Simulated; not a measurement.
An input meant for C₁₀H₂₄F₂HfN₆⁺, that is cis-HfF2(guanMe)2 with one electron fewer (charge 1, doublet).

```yaml
crystal:
  periodic: [false, false, false]
  atoms:
    - {symbol: Hf, position_ang: [0.925535, -0.001082, 0.792222]}
    - {symbol: F, position_ang: [0.789334, -0.393019, 2.208554]}
    - {symbol: F, position_ang: [1.894982, 0.388601, 0.789085]}
    - {symbol: N, position_ang: [-0.535345, 0.311006, 0.839813]}
    - {symbol: C, position_ang: [-1.221027, -0.157764, 0.438901]}
    - {symbol: C, position_ang: [-0.420105, 1.235245, 0.660143]}
    - {symbol: N, position_ang: [-1.032497, 1.874682, 0.582004]}
    - {symbol: C, position_ang: [-1.803485, 1.483505, 0.963002]}
    - {symbol: C, position_ang: [-1.090124, 2.735229, 0.134483]}
    - {symbol: N, position_ang: [0.422615, 1.467019, 0.681545]}
    - {symbol: C, position_ang: [0.767545, 2.363965, 0.954888]}
    - {symbol: H, position_ang: [-1.754260, 0.254150, -0.129254]}
    - {symbol: H, position_ang: [-1.975453, -0.320531, 0.821907]}
    - {symbol: H, position_ang: [-1.026924, -0.833640, 0.120310]}
    - {symbol: H, position_ang: [-1.764194, 1.144449, 1.617658]}
    - {symbol: H, position_ang: [-2.298955, 2.026505, 1.305795]}
    - {symbol: H, position_ang: [-2.670859, 1.585969, 0.527363]}
    - {symbol: H, position_ang: [-0.391284, 2.310668, -0.275286]}
    - {symbol: H, position_ang: [-0.893696, 3.360316, 0.524537]}
    - {symbol: H, position_ang: [-1.453082, 2.830998, -0.270650]}
    - {symbol: H, position_ang: [1.244606, 1.938861, 1.245363]}
    - {symbol: H, position_ang: [0.754034, 2.869083, 0.461490]}
    - {symbol: H, position_ang: [0.250735, 2.309714, 1.395597]}
    - {symbol: N, position_ang: [0.677058, -1.258747, 0.359710]}
    - {symbol: C, position_ang: [0.944207, -2.367910, 0.764719]}
    - {symbol: C, position_ang: [0.768530, -1.235718, -0.492812]}
    - {symbol: N, position_ang: [0.674934, -1.873771, -1.035619]}
    - {symbol: C, position_ang: [0.126080, -2.731079, -0.939402]}
    - {symbol: C, position_ang: [0.962327, -1.731835, -1.805487]}
    - {symbol: N, position_ang: [0.723542, -0.311727, -0.536744]}
    - {symbol: C, position_ang: [0.447734, 0.160288, -1.426552]}
    - {symbol: H, position_ang: [1.383641, -2.316116, 0.290556]}
    - {symbol: H, position_ang: [0.447484, -2.459046, 0.750436]}
    - {symbol: H, position_ang: [1.234109, -2.268749, 1.242814]}
    - {symbol: H, position_ang: [-0.286318, -2.689612, -0.397119]}
    - {symbol: H, position_ang: [-0.278382, -2.419838, -1.459118]}
    - {symbol: H, position_ang: [0.512608, -3.359121, -1.048164]}
    - {symbol: H, position_ang: [1.620158, -0.984399, -2.058793]}
    - {symbol: H, position_ang: [0.528720, -1.357424, -2.674451]}
    - {symbol: H, position_ang: [1.302397, -2.029306, -2.300705]}
    - {symbol: H, position_ang: [0.131330, 0.718208, -1.200103]}
    - {symbol: H, position_ang: [0.969748, 0.320063, -1.694086]}
    - {symbol: H, position_ang: [-0.122518, -0.212238, -1.506545]}
basis:
  gaussian: {orbitals: def2-TZVP, fitting: {mean_field: def2-universal-jkfit}}
total_charge: 1
magnetization: {spin_polarized: true, initial_magnetization: 1}
hamiltonian: {xc: {name: HSE06}, dispersion: d3bjatm}
```

```sh
$ dft run in.yaml --threads 2 --pin off --events-out ev --progress --plain --max-ram 32768MiB --backend cuda --devices 0, --max-vram 18GiB
```

It prints (some lines left out):

```
Functional definition: HSE06
  name "HSE06"
  cite "Heyd, Scuseria & Ernzerhof, J. Chem. Phys. 118, 8207 (2003) doi:10.1063/1.1564060"
  cite "Krukau, Vydrov, Izmaylov & Scuseria, J. Chem. Phys. 125, 224106 (2006) doi:10.1063/1.2404663"
  cite "Heyd & Scuseria, J. Chem. Phys. 120, 7274 (2004) doi:10.1063/1.1668634"
  cite "Ernzerhof & Perdew, J. Chem. Phys. 109, 3313 (1998) doi:10.1063/1.476928"
  cite "Perdew, Burke & Ernzerhof, Phys. Rev. Lett. 77, 3865 (1996) doi:10.1103/PhysRevLett.77.3865"
  parent pbe
  parameter a = 0.25
  parameter omega = 0.11/bohr
  # The whole range is PBE's own exchange, as in plane waves. The composition of these papers is wPBEh.
  exchange = pbe_x - a*pbe_x_sr(omega) + a*exact_x_sr(omega)
  correlation = pbe_c
2025 factors; integrals over basis functions are off by at most 1.6e0 eV
2025 factors; integrals over basis functions are off by at most 2.2e-7 eV
mean field evaluation 1: about -25725.8666 eV, gradient 2.5e2 eV
mean field evaluation 2: about -23486.0243 eV, gradient 7.8e2 eV
mean field evaluation 4: about -25803.2829 eV, gradient 1.8e2 eV
mean field evaluation 8: about -25925.4394 eV, gradient 1.9e0 eV
mean field evaluation 16: about -25925.4621 eV, gradient 8.8e-3 eV
mean field evaluation 32: about -25925.3100 eV, gradient 8.7e-1 eV
mean field -25925.46214716 eV, -952.7431609988 hartree, gradient 1.6e-5 eV, S^2 0.752290; 5 other end points of the search recorded, 0 dependent functions left out
reference -25925.46222617 eV, -952.7431639024 hartree; 78, 77 occupied and 664, 665 virtual orbitals, 2025 factors
Total energy: -25927.16791315 eV, -952.8058467426 hartree
```

In this input the geometry is squeezed to about two thirds of its size. The calculation finished and met its thresholds. The result belongs to that input, not to the species as meant.

In the def2 sets Hf takes a core potential; there is no spin–orbit coupling. HSE06 is defined as in plane-wave codes, on full-range PBE exchange.

Run time: the run behind this (43 atoms in its input) needed 29 s on one NVIDIA H100 GPU, with 2 threads of AMD EPYC 7R13. The host and GPU were shared, so the time is rough. The program was a development build.
